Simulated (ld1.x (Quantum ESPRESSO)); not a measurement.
# Building the TM potential for lead (Pb) (LDA (PZ), scalar-relativistic).

```json
{
 "Element": "Pb (Z = 82)",
 "Generator": "ld1.x (Quantum ESPRESSO) 7.5",
 "Type": "norm-conserving Troullier–Martins (Kleinman–Bylander form)",
 "Functional": "LDA (PZ)",
 "Relativity": "scalar-relativistic",
 "Frozen core": "[Xe]",
 "Valence charge": "28",
 "Reference configuration": "4f14 5d10 6s2 6p2",
 "Partial waves": "6s (bound): rc 1.60 bohr; 5d (bound): rc 1.20 bohr; 4f (bound): rc 0.50 bohr; 6p (bound): rc 2.85 bohr",
 "Local potential": "the p channel",
 "Core correction": "none"
}
```

Q: Does the generator finish with these settings?

A: No. ld1.x (Quantum ESPRESSO) 7.5 stopped with "run_pseudo: Errors in PS-KS equation": the pseudo-atom solver did not find the valence states with the expected number of nodes, which is the usual sign of a ghost state. Before that it printed "Warning: n=4, l=3 expected 0 nodes, found 1".

Cost: the run behind this lasted 0.73 s of wall time on one thread (processor not recorded).
